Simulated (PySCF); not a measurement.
## Unknown compound

The spectra below were simulated for a compound C8H12.

1H NMR (500 MHz, computed): δ 6.05 (m, 1H), 5.69 (m, 1H), 5.40 (m, 1H), 5.24 (m, 1H), 2.65 (m, 1H), 2.62 (m, 1H), 2.42 (m, 1H), 2.35 (m, 1H), 2.35 (m, 1H), 1.24 (d, 3H).

13C{1H} NMR (computed): δ 160.9, 152.2, 134.5, 120.6, 47.4, 32.3, 27.8, 19.0.

Non-relativistic, a single conformation, gas phase, one averaged value for each set of equivalent atoms. Shieldings: GIAO PBE0/pcSseg-1; geometry: GFN2-xTB; PySCF.

Referencing at the same level of theory: TMS for 1H (σ = 31.72 ppm) and 13C (σ = 186.93 ppm).

Question: Which of these isomers gave the spectra?
A. CC1(C)[C@@H]2[C@@H]3C[C@H]1[C@@H]32
B. C=C[C@@H]1CC=CCC1
C. CC1=CC=C[C@@H](C)C1
D. C1CC([C@@H]2[C@@H]3C[C@@H]32)C1
E. C=C(C)C(=C)/C=C\C
F. C=C[C@H](C)C1=CCC1

Answer: F. 

1. The formula gives 3 degrees of unsaturation (1 ring in the answer).
2. 8 carbon signals for 8 carbons: no two carbons are equivalent.
3. Carbon types of the structure: 1 × C, 3 × CH, 3 × CH2, 1 × CH3, which accounts for all hydrogens.
4. δC 160.9: fully substituted alkene carbon; an sp2 carbon of a C=C bond.
5. δC 152.2, 134.5: alkene CH; the olefinic region.
6. δC 120.6: terminal =CH2 carbon; an sp2 carbon of a C=C bond.
7. δC 47.4: allylic sp3 CH; saturated and bonded to C and H only.
8. δC 19.0: methyl carbon; saturated and bonded to C and H only.

The others: C=C[C@@H]1CC=CCC1 would give 12 signals for carbon-bound and other non-exchanging H, not 10; CC1(C)[C@@H]2[C@@H]3C[C@H]1[C@@H]32 would give 8 signals for carbon-bound and other non-exchanging H, not 10; CC1=CC=C[C@@H](C)C1 would give 8 signals for carbon-bound and other non-exchanging H, not 10; C=C(C)C(=C)/C=C\C would give 8 signals for carbon-bound and other non-exchanging H, not 10; C1CC([C@@H]2[C@@H]3C[C@@H]32)C1 would give 6 carbon signals, not 8.

Shifts are as computed. Against solution values, carbons near 30 ppm lie about +3 ppm off and those near 130 ppm about +5 ppm. Of 1211 compounds with measured shifts, 218 miss one by over three times the rms of a fit or turn the order of signals round; such compounds aren't used in these exercises. Multiplicities follow the n + 1 count of equivalent neighbours, as no J values were calculated; m marks all less simple cases, F and P coupling included.

Time and hardware: 6 timed runs behind this (PBE0/pcSseg-1 NMR shielding; inputs of 20 atoms) needed 28 s to 2.3 min of wall time each (median 40 s), on one thread of Arm Neoverse N1 or Arm Neoverse V1 (where recorded). Some hosts were shared, so the times are rough.
